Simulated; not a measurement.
The californium ion Cf2+ inside a hard spherical wall (all orbitals vanish at R), configuration held at [Rn] 5f10 and not refilled when levels cross. Method: scalar-relativistic Kohn-Sham, LDA (Slater exchange, Perdew-Wang correlation), spin-polarised, spherical densities, point nucleus; open shells are filled with parallel spins first (spin-orbit coupling, left out, can overturn this in heavy ions); computed with a radial shooting solver on a logarithmic mesh with Libxc functionals. Eigenvalues in eV for spin up, with the zero of energy where the potential of the charges vanishes at infinity; a dash marks a level that is unbound or too diffuse for the functional's potential to be trusted. A positive occupied level is held by the wall or, in an anion where self-interaction has pushed it up, behind a barrier. The pressure on the wall is -dE/dV.

\begin{tabular}{lrrrrrrrrr}
R (bohr) & E (hartree) & kinetic (hartree) & e(5d) & e(6s) & e(6p) & e(5f) & e(7s, empty) & e(6d, empty) & pressure (GPa) \\ \hline
free & -32929.1007 & 39983.886 & -141.73 & -71.915 & -39.378 & -19.491 & -15.643 & -13.593 & 0 \\
12 & -32929.1007 & 39983.886 & -141.73 & -71.915 & -39.378 & -19.491 & -15.643 & -13.593 & < 0.0001 \\
8 & -32929.1007 & 39983.886 & -141.73 & -71.913 & -39.377 & -19.490 & -15.622 & -13.583 & 0.000867 \\
7 & -32929.1006 & 39983.887 & -141.72 & -71.908 & -39.372 & -19.484 & -15.543 & -13.548 & 0.00901 \\
6 & -32929.1000 & 39983.893 & -141.68 & -71.877 & -39.345 & -19.449 & -15.204 & -13.400 & 0.104 \\
5 & -32929.0940 & 39983.949 & -141.46 & -71.697 & -39.188 & -19.249 & -13.840 & -12.793 & 1.44 \\
3.5 & -32928.8635 & 39985.668 & -138.03 & -68.962 & -36.445 & -16.096 & -0.515 & -6.569 & 111 \\
3 & -32928.2738 & 39989.353 & -132.96 & -64.953 & -31.856 & -11.386 & 16.793 & 1.713 & 544 \\
2.5 & -32926.0905 & 40001.044 & -121.24 & -55.064 & -19.362 & -0.149 & 57.827 & 21.816 & 2980 \\
1.5 & -32873.3627 & 40216.329 & -22.097 & 83.424 & 161.84 & 111.00 & 492.66 & 259.47 & 195000 \\
\end{tabular}

Timing: 10 timed runs behind this took 0.29 to 0.39 s of wall time each (median 0.37 s), on one thread (processor not recorded).
